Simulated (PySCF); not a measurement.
**Inner-shell spinors of the heavy atoms in SMILES [SnH2], H2Sn**

Geometry (Å), atoms numbered from 1 in this order:
```xyz
3

Sn    0.020   -0.084   -0.843
H     1.242   -0.031    0.451
H    -1.279    0.018    0.372
```

Level of theory for the core levels: PBE0/pcJ-1 (dyall-v2z on Sn), no solvent, finite nuclei, PBE0-D3(BJ)/def2-SVP geometry (PySCF 2.14.0).

Spinor energies are not binding energies: they lack relaxation and carry the functional's self-interaction error, while the splittings of deep shells compare well with spectra.

Task: List the spinor energies −ε of Sn1 between 25 eV and 9 keV with their spin–orbit splittings (two-component X2C with spin–orbit coupling (screened-nuclear two-electron part)).

Result: 
```tsv
shell	−ε (eV)	splitting (eV)
2s	4409.6	
2p1/2	4115.7	230.22
2p3/2	3885.5	
3s	861.1	
3p1/2	741.5	42.52
3p3/2	699.0	
3d3/2	488.3	8.64
3d5/2	479.7	
4s	140.40	
4p1/2	100.10	7.69
4p3/2	92.42	
4d3/2	29.02	1.09
4d5/2	27.93
```

Task: What binding energies does ΔSCF with one localised hole give?

Result: 
```csv
atom,line,binding energy (eV),−ε less binding energy (eV),partner line (eV)
Sn1,3d5/2,490.90,-11.23,3d3/2 499.54
```

−ε falls short of the binding energy where the functional's self-interaction lifts the orbital by more than relaxation lowers the ion. The partner line adds the orbital splitting. Absolute values are off by a few eV, shifts between compounds are better.

Time and hardware: the PySCF run behind this (3 atoms in its input) took 13 s on one thread of Arm Neoverse V1, with a peak memory of 0.58 GiB. The host was shared with other jobs, which can slow a run.
